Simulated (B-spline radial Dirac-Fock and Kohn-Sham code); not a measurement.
Core-level shifts of radon with charge state

Calculated with a radial B-spline solver, using multi-electron Dirac-Fock with separately optimised hole states, Breit and Lamb-shift corrections added in first order. Each ion is free and in its tabulated ground configuration. Correlation energy is missing from these numbers.

Reference: Rn⁴⁶⁺, [Kr] 4d4, with K 100677.1 eV, L1 20338.1 eV, L2 19615.3 eV, M2 6374.7 eV, M5 5099.7 eV. Shifts from it, in eV (a dash: the subshell is empty, belongs to an open shell averaged over j, or its hole state is left out as unreliable):

| ion | configuration | K | L1 | L2 | M2 | M5 |
| --- | --- | --- | --- | --- | --- | --- |
| Rn⁴⁷⁺ | [Kr] 4d3 | +95.6 | +93.9 | +94.6 | +85.1 | +85.0 |
| Rn⁴⁸⁺ | [Kr] 4d2 | +192.3 | +188.9 | +190.4 | +171.2 | +170.9 |
| Rn⁴⁹⁺ | [Kr] 4d1 | +290.3 | +285.1 | +287.3 | +258.1 | +257.7 |
| Rn⁵⁰⁺ | [Ar] 3d10 4s2 4p6 | +389.5 | +382.3 | +385.4 | +345.9 | +345.4 |
| Rn⁵¹⁺ | [Ar] 3d10 4s2 4p5 | +497.4 | +480.1 | +484.6 | +432.6 | +433.1 |
| Rn⁵²⁺ | [Ar] 3d10 4s2 4p4 | +606.4 | +578.8 | +584.7 | +520.0 | +521.4 |
| Rn⁵³⁺ | [Ar] 3d10 4s2 4p3 | +716.5 | +678.4 | – | – | +610.5 |
